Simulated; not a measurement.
Species: At+. Configuration: [Hg] 6p4.

Method: Dirac Kohn-Sham, BLYP, spin-unpolarised, spherical densities, point nucleus; open shells are shared between the two j in proportion to 2j + 1; computed with a radial shooting solver on a logarithmic mesh with Libxc functionals.

Energy parts (eV):
total: -623913.50
kinetic: 736993.36
electron-nucleus: -1587154.07
Hartree: 237583.01
exchange-correlation: -11335.79

Orbitals (lengths in bohr, moments of r in powers of bohr; r(90%) holds 90 % of the orbital's charge):
orbital     occ.  eigenvalue (eV)  r(90%)
1s1/2          2        -95775.72  0.0281
2s1/2          2        -17353.37   0.100
2p1/2          2        -16685.74  0.0872
2p3/2          4        -14084.27  0.0995
3s1/2          2        -4239.575   0.244
3p1/2          2        -3937.879   0.235
3p3/2          4        -3351.425   0.259
3d3/2          4        -2861.564   0.233
3d5/2          6        -2738.286   0.239
4s1/2          2        -1004.772   0.520
4p1/2          2        -872.5385   0.527
4p3/2          4        -726.0501   0.577
4d3/2          4        -512.1181   0.595
4d5/2          6        -484.8168   0.611
4f5/2          6        -206.0096   0.653
4f7/2          8        -199.5149   0.662
5s1/2          2        -194.5601    1.12
5p1/2          2        -147.3318    1.20
5p3/2          4        -117.4347    1.32
5d3/2          4         -50.4372    1.64
5d5/2          6         -46.5123    1.69
6s1/2          2         -27.5922    2.77
6p1/2    1.33333         -16.7761    3.34
6p3/2    2.66667         -13.4168    3.80

The highest occupied level is 6p3/2 at -13.417 eV. Summed over all electrons, <r^2> = 64.26 bohr^2, which gives a Langevin (diamagnetic) susceptibility term of -50.9 x 10^-6 cm^3/mol. For comparison, the ionisation energy in NIST's Atomic Spectra Database is 17.88 eV (semi-empirical). In exact Kohn-Sham theory the highest level is minus the ionisation energy, but local and semilocal functionals leave it too shallow, through self-interaction and a potential that decays too fast; potentials with the right tail come closer. The density falls to 0.001 e/bohr^3 at r = 4.35 bohr.

Beside tabulated values, note that spin-unpolarised runs miss the spin-polarisation part of the exchange energy of open shells.

The run behind this needed 0.14 s of wall time on one thread (processor not recorded).
